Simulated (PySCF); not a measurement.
C₆H₁₂BP.
SMILES: `P1(C=CCC1)B(C)C`

The closed-shell ground state was solved at several levels (PySCF, density fitting, gas phase, non-relativistic). Geometry: PBE0-D3(BJ)/def2-SVP, one conformer, isolated molecule.

```
         level  basis functions  HOMO (eV)  LUMO (eV)  gap (eV)  dipole (D)
 PBE0/pcSseg-1              203      -5.95      -0.77      5.18        1.61
B97-2/pcSseg-1              203      -5.73      -0.76      4.97        1.58
```

Problem. What might B3LYP/def2-SVPD (260 basis functions) give for the same quantities?

Solution. HOMO -5.75 eV, LUMO -0.96 eV, gap 4.79 eV, dipole 1.46 D.

Problem. Over all these levels, which gives the widest orbital gap and which the narrowest?

Solution. PBE0/pcSseg-1 (global hybrid, 25 % exact exchange) has the widest, 5.18 eV, and B3LYP/def2-SVPD (global hybrid, 20 % exact exchange) the narrowest, 4.79 eV. Functional and basis both differ between the two, so the spread mixes both effects.

Problem. How far do the dipole and the HOMO energy spread over the levels?

Solution. The dipole runs from 1.46 to 1.61 D (mean 1.55 D) and the HOMO from -5.95 to -5.73 eV.

Wall times with 20 atoms in the input: B97-2/pcSseg-1 NMR shielding, 31 s; PBE0/pcSseg-1 NMR shielding, 36 s; TDDFT B3LYP/def2-SVPD, 2.4 min. They ran on one thread of Arm Neoverse V2. The times give a sense of scale, and aren't a controlled comparison. The hosts were shared with other jobs.
